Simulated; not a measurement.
Values are calculated unless marked as measured or tabulated.
Kinetic energies: the exact non-interacting value of the Kohn-Sham orbitals and orbital-free approximations, in hartree. Species: Mc [Rn] 5f14 6d10 7s2 7p3; Ge2+ [Ar] 3d10 4s2; In2+ [Kr] 4d10 5s1; Ca+ [Ar] 4s1. Level of theory: non-relativistic Kohn-Sham, exchange-only LDA, spin-polarised, spherical densities, point nucleus (a radial shooting solver on a logarithmic mesh with Libxc functionals). Every spin shell is full or empty, so the densities are truly spherical. Functionals are evaluated on that one density, not self-consistently.

| functional | Mc | Ge2+ | In2+ | Ca+ |
|---|---|---|---|---|
| exact | 43563.9 | 2070.17 | 5731.84 | 673.972 |
| Thomas-Fermi | 41776 | 1942.1 | 5426.8 | 627.09 |
| von Weizsacker | 13638 | 998.89 | 2396.1 | 381.46 |
| TF + vW/9 | 43292 | 2053.1 | 5693.0 | 669.48 |
| TF + vW/5 | 44504 | 2141.9 | 5906.0 | 703.39 |
| LC94 | 43579 | 2068.9 | 5735.8 | 674.42 |
| APBEK | 43583 | 2070.6 | 5738.9 | 675.21 |
| revAPBEK | 43632 | 2075.4 | 5749.2 | 677.31 |
| Thakkar | 43182 | 2059.1 | 5699.5 | 672.46 |
| Pearson | 43241 | 2045.0 | 5678.9 | 664.42 |
| LKT | 49611 | 2541.3 | 6839.1 | 861.78 |
| PG1 | 48260 | 2442.9 | 6602.0 | 824.75 |

Run times: 4 timed runs behind this took 0.12 to 0.34 s of wall time each, on one thread (processor not recorded).
